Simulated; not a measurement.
C$_{2}$H$_{7}$O, charge +1, quintet, at a GFN2-xTB geometry of the parent state (a higher spin typed on purpose: for a closed-shell molecule this is an excited state); PBE/6-31G.

The input:
Input:
```yaml
crystal:
  periodic: [false, false, false]
  atoms:
    - {symbol: C, position_ang: [1.10967298, 0.54922356, 0.04860559]}
    - {symbol: O, position_ang: [0.03350020, -0.26768774, -0.47828916]}
    - {symbol: C, position_ang: [-1.16420259, -0.25473849, 0.33929896]}
    - {symbol: H, position_ang: [1.40258613, 0.23749568, 1.05185818]}
    - {symbol: H, position_ang: [0.76404907, 1.58231963, 0.06944989]}
    - {symbol: H, position_ang: [1.95603381, 0.47188039, -0.63243928]}
    - {symbol: H, position_ang: [0.34834441, -1.19130007, -0.56990702]}
    - {symbol: H, position_ang: [-1.90557419, -0.89344774, -0.13876942]}
    - {symbol: H, position_ang: [-1.53957651, 0.76783903, 0.36394651]}
    - {symbol: H, position_ang: [-0.96668669, -0.60019546, 1.35474718]}
basis:
  gaussian:
    orbitals: 6-31G
hamiltonian:
  xc: pbe
total_charge: 1
magnetization: {spin_polarized: false, initial_magnetization: 4}
```

What the program printed (banner, timings and long lists left out):

```
Functional definition: PBE
553 factors; integrals over basis functions are off by at most 2.2e-4 eV
mean field evaluation 1: about -4182.4071 eV, gradient 8.2e1 eV
mean field evaluation 2: about -4182.3703 eV, gradient 8.3e1 eV
mean field evaluation 4: about -4191.3893 eV, gradient 5.3e1 eV
mean field evaluation 8: about -4200.0171 eV, gradient 1.0e1 eV
mean field evaluation 16: about -4200.6011 eV, gradient 1.5e-5 eV
mean field evaluation 32: about -4200.6011 eV, gradient 1.0e-2 eV
mean field evaluation 64: about -4200.3868 eV, gradient 1.2e-5 eV
mean field evaluation 96: about -4200.6011 eV, gradient 1.3e-6 eV
mean field evaluation 128: about -4200.3032 eV, gradient 2.1e-4 eV
mean field evaluation 160: about -4200.0445 eV, gradient 7.3e-1 eV
mean field evaluation 192: about -4198.8942 eV, gradient 1.0e1 eV
mean field evaluation 224: about -4200.5095 eV, gradient 3.9e0 eV
mean field evaluation 256: about -4200.4597 eV, gradient 2.1e0 eV
mean field evaluation 288: about -4188.5436 eV, gradient 4.1e1 eV
mean field evaluation 320: about -4192.3863 eV, gradient 5.4e0 eV
mean field -4200.60114010 eV, -154.3692446288 hartree, gradient 3.0e-6 eV, S^2 6.000000; 19 other end points of the search recorded, 0 dependent functions left out
reference -4200.60116711 eV, -154.3692456214 hartree; 15, 11 occupied and 26, 30 virtual orbitals, 553 factors
Total energy: -4200.60116711 eV, -154.3692456214 hartree
```
